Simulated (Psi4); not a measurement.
Someone meant to run BLYP/def2-SV(P) (Psi4 1.11) on F$_{2}$In (SMILES [F][In+][F]), charge +1, singlet, geometry from GFN2-xTB (such geometries of metal compounds can be far from the true shape) (core potentials on In).

Here is a job for Psi4.
```
memory 2 GB

molecule mol {
1 1
  In    0.000000    0.000000    0.000000
  F     0.000000    0.000000    2.027818
  F    -0.000000   -0.000000   -2.027818
}

set basis def2-sv(p)
set reference rks
set e_conv df

energy('blyp')
print_variables()
```

The log (banner, timings and long lists left out):

```
Error: option E_CONV is not contained in the list of available options.

Error: option E_CONV is not contained in the list of available options.

Did you mean?

Did you mean?

Traceback (most recent call last):
  File "psi4", line 375, in <module>
  File "<string>", line 24, in <module>

RuntimeError:
Fatal Error: E_CONV is not a valid option.
The most recent 5 function calls were:

psi::PsiException::PsiException(std::__cxx11::basic_string<char, std::char_traits<char>, std::allocator<char> >, char const*, int)

Printing out the relevant lines from the Psithon --> Python processed input file:
      F    -0.000000   -0.000000   -2.027818
    ""","mol")
    core.IO.set_default_namespace("mol")
    core.set_global_option("BASIS", "def2-sv(p)")
    core.set_global_option("REFERENCE", "rks")
--> core.set_global_option("E_CONV", "df")
    energy('blyp')
    print_variables()

!----------------------------------------------------------------------------------!
!                                                                                  !
! Fatal Error: E_CONV is not a valid option.                                       !
! The most recent 5 function calls were:                                           !
! psi::PsiException::PsiException(std::__cxx11::basic_string<char,                 !
!     std::char_traits<char>, std::allocator<char> >, char const*, int)            !
!                                                                                  !
!----------------------------------------------------------------------------------!
```

Q: What went wrong, and how is it mended?

A: An option was typed that Psi4 doesn't have. The program stops before any SCF cycle: `Fatal Error: E_CONV is not a valid option.`. Mend: drop it, or use the name from the manual with a value that fits.
```diff
 set reference rks
-set e_conv df
```
The mended run converges to -389.29333 Eh.
